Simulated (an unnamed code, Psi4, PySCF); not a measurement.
cyclobutene (C4H6), singlet, geometry from GFN2-xTB. Base run: R2SCAN/6-31G* in PySCF.

The PySCF input:
```python
from pyscf import gto, scf, dft

mol = gto.M(
    atom='''
C     0.00522404   -0.65803470    0.81160491
C     0.00258559    0.67078963    0.80110802
C    -0.00181609   -0.78077129   -0.68679068
C    -0.00489486    0.76981077   -0.69903932
H     0.01043100   -1.40624811    1.58354624
H     0.00479724    1.43111936    1.56113280
H    -0.89062366   -1.24422161   -1.11243761
H     0.88461218   -1.24076490   -1.12106160
H     0.87971347    1.22640274   -1.14055069
H    -0.89552237    1.22294603   -1.13192670
''',
    basis='6-31g*',
    verbose=3,
)

mf = dft.RKS(mol)
mf.xc = 'r2scan'
mf.kernel()
```

The same geometry, method and basis name were run in the unnamed code and Psi4 and PySCF, at each program's defaults and at the settings that a row names. The base is PySCF at its defaults. Differences at the defaults can come from grids, fitting, cores and function types together.

```json
[
 {"code and settings": "PySCF, defaults (exact integrals, its default grid, spherical functions)", "ΔE vs base (mEh)": "0.000", "basis functions": "68", "E (Eh)": "-155.86211", "SCF cycles": "8", "dipole (D)": "0.16"},
 {"code and settings": "Psi4, defaults (density fitting with its default set, its default grid, Cartesian functions)", "ΔE vs base (mEh)": "___", "basis functions": "72", "E (Eh)": "___", "SCF cycles": "7", "dipole (D)": "0.16"},
 {"code and settings": "unnamed code, defaults (factorised integrals, its default grid, Cartesian functions)", "ΔE vs base (mEh)": "-1.213", "basis functions": "72", "E (Eh)": "-155.86333", "SCF cycles": "-", "dipole (D)": "-"},
 {"code and settings": "PySCF, density fitting with def2-universal-jkfit", "ΔE vs base (mEh)": "___", "basis functions": "68", "E (Eh)": "___", "SCF cycles": "8", "dipole (D)": "0.16"},
 {"code and settings": "PySCF, fine grid", "ΔE vs base (mEh)": "-0.024", "basis functions": "68", "E (Eh)": "-155.86214", "SCF cycles": "8", "dipole (D)": "0.16"},
 {"code and settings": "Psi4, exact integrals, spherical functions, fine grid", "ΔE vs base (mEh)": "-0.016", "basis functions": "68", "E (Eh)": "-155.86213", "SCF cycles": "11", "dipole (D)": "0.16"},
 {"code and settings": "unnamed code, high accuracy, Cartesian functions as the basis file defines them", "ΔE vs base (mEh)": "-1.211", "basis functions": "72", "E (Eh)": "-155.86333", "SCF cycles": "-", "dipole (D)": "-"}
]
```

Complete the blanks.


- Psi4, defaults (density fitting with its default set, its default grid, Cartesian functions), ΔE vs base (mEh): -1.349
- Psi4, defaults (density fitting with its default set, its default grid, Cartesian functions), E (Eh): -155.86346
- PySCF, density fitting with def2-universal-jkfit, ΔE vs base (mEh): -0.086
- PySCF, density fitting with def2-universal-jkfit, E (Eh): -155.86220
